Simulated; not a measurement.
ClO$_{2}$W (SMILES [O]=[W+](=[O])[Cl]), charge +1, singlet, geometry from GFN2-xTB (such geometries of metal compounds can be far from the true shape) (the multiplicity is a formal guess) (core potentials on W); BLYP/def2-SVP.

Starting point, a job that works:

The program was given this input:
Input:
```yaml
crystal:
  periodic: [false, false, false]
  atoms:
    - {symbol: W, position_ang: [0.18341371, 0.00795927, 0.24191020]}
    - {symbol: O, position_ang: [1.44790089, -0.79847499, -0.57203555]}
    - {symbol: O, position_ang: [-0.79540581, -1.06509520, 1.13758770]}
    - {symbol: Cl, position_ang: [-1.10544559, 0.84232796, -1.31916307]}
basis:
  gaussian:
    orbitals: def2-SVP
hamiltonian:
  xc: blyp
total_charge: 1
```

It converges to -677.25189 Eh.

Edit:
```diff
 crystal:
-  periodic: [false, false, false]
+  periodic: [true, true, true]
   atoms:
```

Task: Predict the outcome of the edited job.

Result: periodic was left true beside a Gaussian basis. The program stops before any SCF cycle: `Error: YAML parse error: error: line 2 column 3: crystal: missing field 'lattice' (a structure is typed as 'lattice' and 'atoms', a molecule's as 'atoms' in Å alone, or read from a run's directory, 'checkpoint')`.

Edit:
```diff
   atoms:
-    - {symbol: W, position_ang: [0.18341371, 0.00795927, 0.24191020]}
+    - {symbol: W, position: [0.18341371, 0.00795927, 0.24191020]}
```

Task: What happens when this is run?

Result: position was typed without its unit. The program stops before any SCF cycle: `Error: invalid value for 'crystal.atoms': an atom of a molecule in open space has symbol and position_ang alone`.

Edit:
Input:
```diff
   atoms:
-    - {symbol: W, position_ang: [0.18341371, 0.00795927, 0.24191020]}
-    - {symbol: O, position_ang: [1.44790089, -0.79847499, -0.57203555]}
-    - {symbol: O, position_ang: [-0.79540581, -1.06509520, 1.13758770]}
-    - {symbol: Cl, position_ang: [-1.10544559, 0.84232796, -1.31916307]}
+    - {symbol: W, position_ang: [0.34660168, 0.01504084, 0.45714402]}
+    - {symbol: O, position_ang: [2.73613614, -1.50889905, -1.08099052]}
+    - {symbol: O, position_ang: [-1.50309914, -2.01273822, 2.14972920]}
+    - {symbol: Cl, position_ang: [-2.08898941, 1.59176915, -2.49285692]}
 basis:
```

Task: What does the program do after this edit?

Result: Coordinates in bohr were typed under position_ang. The run ends without an error, but with the wrong result: -676.47439 Eh against -677.25189 Eh for the correct input (487.9 kcal/mol).

Edit:
```diff
   xc: blyp
-total_charge: 1
+total_charge: 1.5
```

Task: Predict the outcome of the edited job.

Result: The charge isn't a whole number. The program stops before any SCF cycle: `Error: invalid value for 'total_charge': a molecule in open space takes a whole number`.
